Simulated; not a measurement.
Coulomb parameter of the 6d shell of neutral hassium in the model configuration [Rn] 5f14 6d6.5 7s1.5, as a second difference U = [E(n + 0.5) + E(n - 0.5) - 2 E(n)] / (0.5)^2 with all orbitals relaxed. "Bare": the charge of the atom changes with n. "Screened": the 7s shell takes up the change at fixed total charge, which measures U(6d,6d) + U(7s,7s) - 2 U(6d,7s). Method: scalar-relativistic Kohn-Sham, r2SCAN, spin-unpolarised, spherical densities, finite nucleus; meta-GGA in the generalised Kohn-Sham scheme; Fermi nuclear charge, rms radius 5.97 fm (estimated from 0.836 A^(1/3) + 0.57 fm); computed with a radial shooting solver on a logarithmic mesh with Libxc functionals.

case                   configuration  E - E(n) (eV)
start          [Rn] 5f14 6d6.5 7s1.5          0.000
bare +0.5        [Rn] 5f14 6d7 7s1.5         -1.457
bare -0.5        [Rn] 5f14 6d6 7s1.5          3.469
screened +0.5      [Rn] 5f14 6d7 7s1          1.410
screened -0.5      [Rn] 5f14 6d6 7s2         -1.359

U(bare) = 8.048 eV, U(screened by 7s) = 0.207 eV, against the Slater integral F0(6d,6d) = 11.796 eV with frozen orbitals. The step up makes a negative ion, whose loosely bound charge lowers the bare value.

Cost: 5 timed runs behind this took 0.17 to 0.18 s of wall time each (median 0.18 s), on one thread (processor not recorded).
